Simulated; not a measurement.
Values are calculated unless marked as measured or tabulated.
Ag40+, 7 electrons, occupied as [He] 2s2 2p3.

Level of theory: Dirac Kohn-Sham, PBE, spin-unpolarised, spherical densities, finite nucleus; open shells fill j = l - 1/2 first; Fermi nuclear charge, rms radius 4.5454 fm (a radial shooting solver on a logarithmic mesh with Libxc functionals).

Energy parts (eV):
| part | energy |
|---|---|
| total | -95049.901 |
| kinetic | 101127.116 |
| electron-nucleus | -201761.686 |
| Hartree | 7183.863 |
| exchange-correlation | -1599.193 |

Orbitals (lengths in bohr, moments of r in powers of bohr; r(90%) holds 90 % of the orbital's charge):
orbital	occ.	eigenvalue (eV)	<r>	r(90%)	<1/r>
1s1/2	2	-28432.14	0.03103	0.0557	49.52
2s1/2	2	-6435.846	0.1290	0.198	11.92
2p1/2	2	-6260.296	0.1085	0.176	11.86
2p3/2	1	-6065.015	0.1131	0.182	11.15

The highest occupied level is 2p3/2 at -6065.0 eV. For comparison, the ionisation energy in NIST's Atomic Spectra Database is 6170 eV (semi-empirical). In exact Kohn-Sham theory the highest level is minus the ionisation energy, but local and semilocal functionals leave it too shallow, through self-interaction and a potential that decays too fast; potentials with the right tail come closer. Summed over all electrons, <r^2> = 0.08588 bohr^2, which gives a Langevin (diamagnetic) susceptibility term of -0.068 x 10^-6 cm^3/mol.

Beside tabulated values, note that spin-unpolarised runs miss the spin-polarisation part of the exchange energy of open shells.

Timing: the calculation behind this took 0.03 s on one thread (processor not recorded).
